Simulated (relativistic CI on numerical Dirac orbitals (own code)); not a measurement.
Computed by Dirac-Coulomb-Breit CI, KLI orbitals optimised for each configuration, model QED, unscaled Slater integrals (own radial code, finite nucleus).

CI space (outside the closed core [Ne]): 3s²3p⁶3d⁹, 3s²3p⁵3d¹⁰, 3s3p⁶3d¹⁰, 3s²3p⁶3d⁸4s, 3s²3p⁶3d⁸4p, 3s²3p⁶3d⁸4d, 3s²3p⁴3d¹⁰4s, 3s²3p⁵3d⁹4s, 3s²3p⁶3d⁷4s², 3s²3p⁶3d⁸4f, 3s²3p⁴3d¹⁰4p, 3s²3p⁶3d⁷4s4p, 3s²3p⁵3d⁹4p, 3s²3p⁴3d¹⁰4d, 3s²3p⁶3d⁷4s4d, 3s²3p⁶3d⁸5s, 3s²3p⁶3d⁷4p², 3s²3p⁵3d⁸4s², 3s²3p⁵3d⁹4d, 3s3p⁵3d¹⁰4s, 3s²3p⁶3d⁸5p, 3s²3p⁶3d⁷4p4d, 3s²3p⁵3d⁹4f, 3s²3p⁵3d⁸4s4p, 3s²3p⁶3d⁸5d, 3s3p⁶3d⁹4s, 3s²3p⁶3d⁸5f, 3s3p⁵3d¹⁰4p, 3s²3p⁶3d⁸5g, 3s²3p⁶3d⁷4d², 3s²3p⁵3d⁸4s4d, 3s²3p⁵3d⁸4p², 3s²3p⁴3d⁹4s², 3s3p⁵3d¹⁰4d, 3s²3p⁶3d⁸6s, 3s3p⁶3d⁸4s². Levels of other configurations are missing.

At this charge energies of transitions that change n are usually good to better than 1 %, and those within a shell (Δn = 0) to a few per cent.

Outline of the computed level scheme of Lv XC. Lowest level of each configuration: 3s²3p⁶3d⁹ ²D5/2 at 0.00 eV; 3s²3p⁵3d¹⁰ ²P°3/2 at 1273.54 eV; 3s²3p⁶3d⁸4s ⁴F9/2 at 4213.02 eV; 3s²3p⁶3d⁸4p ⁴D°7/2 at 4421.63 eV; 3s3p⁶3d¹⁰ ²S1/2 at 5147.33 eV; 3s²3p⁵3d⁹4s ⁴F°9/2 at 5450.46 eV.

Some strong electric-dipole decays among the lowest 45 levels: 3s3p⁶3d¹⁰ ²S1/2 → 3s²3p⁵3d¹⁰ ²P°3/2 (3.9e+14 s⁻¹); 3s²3p⁵3d¹⁰ ²P°1/2 → 3s²3p⁶3d⁹ ²D3/2 (3.5e+14 s⁻¹); 3s²3p⁵3d⁹4s ²D°5/2 → 3s²3p⁶3d⁹ ²D5/2 (2.5e+14 s⁻¹); 3s²3p⁵3d⁹4s ²F°7/2 → 3s²3p⁶3d⁹ ²D5/2 (2.4e+14 s⁻¹); 3s²3p⁵3d⁹4s ²P°3/2 → 3s²3p⁶3d⁹ ²D5/2 (2.0e+14 s⁻¹); 3s²3p⁶3d⁸4p ²D°3/2 → 3s²3p⁶3d⁹ ²D3/2 (1.6e+14 s⁻¹); 3s²3p⁵3d⁹4s ²D°3/2 → 3s²3p⁶3d⁹ ²D5/2 (1.3e+14 s⁻¹); 3s²3p⁶3d⁸4p ²F°7/2 → 3s²3p⁶3d⁹ ²D5/2 (1.0e+14 s⁻¹).

LS names give the leading component of a level, which can be under half, so a name can repeat, a term be missing and a line seem to break the LS rules.

Run time: the calculation behind this took 3.8 s of wall time on one thread (processor not recorded).
